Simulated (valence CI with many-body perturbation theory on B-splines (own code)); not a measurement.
Values are calculated unless marked as measured or tabulated.
# Hyperfine factors and g values of Fl LXV

Level of theory: configuration interaction combined with many-body perturbation theory (CI+MBPT): four valence electrons over a frozen Dirac-Fock core [Kr] 4d10, a basis of 7 s, 7 p, 7 d, 7 f, 4 g, 2 h functions for each j, with the one-electron correlation potential Σ1 (screened to all orders), the two-electron term Σ2, the three-electron term Σ3, Breit, model QED; selected single and double excitations, second order for the rest, scaled by the run's own slope (own B-spline code, finite nucleus).

The last digits are not significant, and no measured levels were compared; by estimate large intervals hold to a few tenths of a per cent, small ones and those within an open d or f shell to about a per cent. The list stops below the first excitations out of the core. The start configuration was taken from a lighter ion of the sequence.

A/g_I is the dipole constant over the nuclear g factor μ/I (μ in nuclear magnetons, uniformly magnetised nucleus), B/Q the quadrupole constant per barn. Both hold the static response of the core; the bare values leave it out. Large factors of s and p1/2 electrons are usually good to 5 to 10 %; those of open d and f shells near neutrality can be off by tens of per cent, and small factors of p3/2, d and f electrons come from cancelling terms and can be off by a factor of two or in sign, in half-filled shells by more. B is blank for J = 1/2, where it vanishes, and for nearly pure S terms. Energies count from the lowest level. Levels with J = 0 are left out.

Levels are named by their leading jj configuration (3d3/2^4 stands for four electrons in 3d with j = 3/2), which in mixed levels can hold well under half, so a name can repeat and another be missing. Letters in brackets count levels of one name in rising energy.

| Level | E (cm⁻¹) | g | A/g_I (MHz) | A/g_I bare | B/Q (MHz/b) | B/Q bare |
| --- | --- | --- | --- | --- | --- | --- |
| (4f5/2^4) J=4 | 0 | 0.800 | 32000 | 31500 | -27200 | -24400 |
| (4f5/2^4) J=2 | 60571 | 0.846 | 31000 | 31100 | 21800 | 19500 |
| (4f5/2^3 4f7/2) J=5 [a] | 350110 | 0.949 | 24400 | 24800 | -18800 | -17000 |
| (4f5/2^3 4f7/2) J=4 [a] | 383090 | 0.937 | 25800 | 26400 | -23800 | -21000 |
| (4f5/2^3 4f7/2) J=1 [a] | 400320 | 0.287 | 60700 | 57500 | 4930 | 4310 |
| (4f5/2^3 4f7/2) J=6 [a] | 407020 | 0.957 | 24400 | 25000 | 563 | 290 |
| (4f5/2^3 4f7/2) J=7 | 412670 | 0.970 | 24000 | 24700 | 19000 | 16400 |
| (4f5/2^3 4f7/2) J=3 [a] | 416410 | 0.928 | 26400 | 27000 | -24000 | -21200 |
| (4f5/2^3 4f7/2) J=8 | 416480 | 0.981 | 23600 | 24400 | 37900 | 32800 |
| (4f5/2^3 4f7/2) J=2 [a] | 421080 | 0.788 | 33400 | 32900 | -10200 | -8760 |
| (4f5/2^3 4f7/2) J=3 [b] | 429990 | 1.073 | 18100 | 19300 | 27000 | 23900 |
| (4f5/2^3 4f7/2) J=2 [b] | 446810 | 1.254 | 9490 | 12100 | -11200 | -10500 |
| (4f5/2^3 4f7/2) J=5 [b] | 468970 | 1.030 | 20700 | 21800 | 6470 | 4990 |
| (4f5/2^3 4f7/2) J=4 [b] | 505940 | 1.090 | 17600 | 19000 | 33200 | 29000 |
| (4f5/2^3 4f7/2) J=1 [b] | 537190 | 1.489 | -5530 | -2170 | 8730 | 7590 |
| (4f5/2^3 4f7/2) J=6 [b] | 567830 | 1.026 | 21200 | 22300 | 39400 | 34300 |
| (4f5/2^3 4f7/2) J=4 [c] | 570570 | 1.048 | 19900 | 21100 | 13300 | 11600 |
| (4f5/2^3 4f7/2) J=3 [c] | 606480 | 1.106 | 16500 | 18000 | 6940 | 5840 |
| (4f5/2^3 4f7/2) J=5 [c] | 607370 | 1.061 | 19800 | 21200 | 62700 | 55400 |
| (4f5/2^3 4f7/2) J=2 [c] | 609140 | 1.205 | 10600 | 12500 | 29100 | 25800 |
| (4f5/2^2 4f7/2^2) J=6 [a] | 731340 | 1.024 | 20200 | 21100 | -10800 | -9760 |
| (4f5/2^2 4f7/2^2) J=7 [a] | 764770 | 1.040 | 20000 | 21100 | 3860 | 3060 |
| (4f5/2^2 4f7/2^2) J=8 [a] | 776760 | 1.048 | 19800 | 21100 | 19000 | 16100 |
| (4f5/2^2 4f7/2^2) J=4 [a] | 785630 | 0.991 | 23000 | 23900 | -23100 | -20100 |
| (4f5/2^2 4f7/2^2) J=5 [a] | 785910 | 1.079 | 17400 | 18700 | -9890 | -9150 |
| (4f5/2^2 4f7/2^2) J=2 [a] | 796070 | 0.979 | 23200 | 23900 | 3700 | 3010 |
| (4f5/2^2 4f7/2^2) J=3 [a] | 800730 | 0.962 | 23900 | 24500 | -17400 | -15400 |
| (4f5/2^2 4f7/2^2) J=1 [a] | 813180 | 0.998 | 22700 | 23700 | -3190 | -2940 |
| (4f5/2^2 4f7/2^2) J=9 | 814140 | 1.026 | 20800 | 21800 | 53200 | 46700 |
| (4f5/2^2 4f7/2^2) J=2 [b] | 815620 | 1.325 | 4090 | 6690 | 3980 | 3490 |
| (4f5/2^2 4f7/2^2) J=8 [b] | 821840 | 1.006 | 21700 | 22600 | 28400 | 25300 |
| (4f5/2^2 4f7/2^2) J=4 [b] | 827490 | 1.202 | 10800 | 12700 | 8060 | 6470 |
| (4f5/2^2 4f7/2^2) J=6 [b] | 838010 | 1.020 | 21200 | 22200 | 53.0 | 31.5 |
| (4f5/2^2 4f7/2^2) J=5 [b] | 840210 | 1.022 | 21500 | 22700 | -6790 | -5990 |
| (4f5/2^2 4f7/2^2) J=4 [c] | 841200 | 1.096 | 15800 | 16900 | 18700 | 16600 |
| (4f5/2^2 4f7/2^2) J=2 [c] | 841680 | 0.719 | 38000 | 37400 | 1860 | 2050 |
| (4f5/2^2 4f7/2^2) J=7 [b] | 850510 | 1.025 | 21300 | 22400 | 17500 | 15400 |
| (4f5/2^2 4f7/2^2) J=3 [b] | 850640 | 1.159 | 12700 | 14300 | 12800 | 11300 |

Run time: the run behind this took 85 s of wall time on one thread of Intel Xeon at 2.3 GHz. The host was shared with other jobs.
